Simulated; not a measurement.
Someone meant to run B3LYP/def2-SVP on ClPb (SMILES [Cl][Pb+]), charge +1, singlet, geometry from GFN2-xTB (such geometries of metal compounds can be far from the true shape) (core potentials on Pb).

Input for the program:
Input:
```yaml
crystal:
  periodic: [false, false, false]
  atoms:
    - {symbol: Pb, position_ang: [-0.00000000, -0.00000000, -0.40772011]}
    - {symbol: Cl, position_ang: [0.00000000, 0.00000000, 1.96664995]}
basis:
  gaussian:
    orbitals: def2-SVP
hamiltonian:
  xc: b3lyp
total_charge: 1.5
```

It wrote (shortened):

```
Error: invalid value for `total_charge`: a molecule in open space takes a whole number
```

Find the mistake and give the fix.

The charge isn't a whole number. The program stops before any SCF cycle: `Error: invalid value for 'total_charge': a molecule in open space takes a whole number`. Mend: a whole number.
```diff
   xc: b3lyp
-total_charge: 1.5
+total_charge: 1
```
The mended run converges to -652.79049 Eh.
